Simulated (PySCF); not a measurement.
A species of formula C5H8F3OP has this rotational fingerprint, computed with PBE0/pcSseg-1 in PySCF (dipole) on a GFN2-xTB geometry, gas phase:

```
Rotational constants : A = 1909, B = 841.8, C = 741.8 MHz
Dipole components    : |μa| = 3.78 D, |μb| = 2.66 D, |μc| = 0.00 D
Inertial defect      : -183.77 u·Å²
κ                    : -0.83
```

**Question.** Which candidate fits, each taken in the one conformer that was computed?
A. `[O:1]=[P@@H:2]1[CH2:3][CH2:4][CH2:5][C@H:6]1[C:7]([F:8])([F:9])[F:10]` with O1–P2–C3–C4 -148°, P2–C3–C4–C5 44°, C3–C4–C5–C6 -46°, C4–C5–C6–C7 -94°
B. `[CH3:1][C@H:2]1[CH2:3][P@:4](=[O:5])([C:6]([F:7])([F:8])[F:9])[CH2:10]1` with C1–C2–C3–P4 136°, C2–C3–P4–O5 -138°, C3–P4–C10–C2 12°, C1–C2–C10–P4 -136°
C. `[CH2:1]=[CH:2][CH2:3][P@:4]([CH3:5])(=[O:6])[C:7]([F:8])([F:9])[F:10]` with C1–C2–C3–P4 -121°, C2–C3–P4–C5 70°

**Answer.** B. It is C[C@H]1C[P@](=O)(C(F)(F)F)C1, an asymmetric top, point group Cs. The candidates at the same level (rigid rotor, commonest isotopes):

| SMILES | A (MHz) | B (MHz) | C (MHz) | μa (D) | μb (D) | μc (D) | Δ (u·Å²) | point group | rotor |
| --- | --- | --- | --- | --- | --- | --- | --- | --- | --- |
| O=[P@@H]1CCC[C@H]1C(F)(F)F | 1709 | 997.1 | 767.8 | 0.62 | 4.16 | 0.42 | -144.32 | C1 | asymmetric top |
| C=CC[P@](C)(=O)C(F)(F)F | 1899 | 735.6 | 705.1 | 2.53 | 1.69 | 2.84 | -236.36 | C1 | near-prolate asymmetric top |
| C[C@H]1C[P@](=O)(C(F)(F)F)C1 | 1909 | 841.8 | 741.8 | 3.78 | 2.66 | 0.00 | -183.77 | Cs | asymmetric top |

`O=[P@@H]1CCC[C@H]1C(F)(F)F` has B 18 % too high; `C=CC[P@](C)(=O)C(F)(F)F` has B 13 % too low. In the right answer the mirror of this Cs structure is the ab plane, so μc vanishes by symmetry. No structure here is proved a minimum.

Run times: 3 timed runs behind this (PBE0/pcSseg-1 NMR shielding; inputs of 18 atoms) took 40 s to 2.1 min of wall time each, on one thread (processor not recorded).
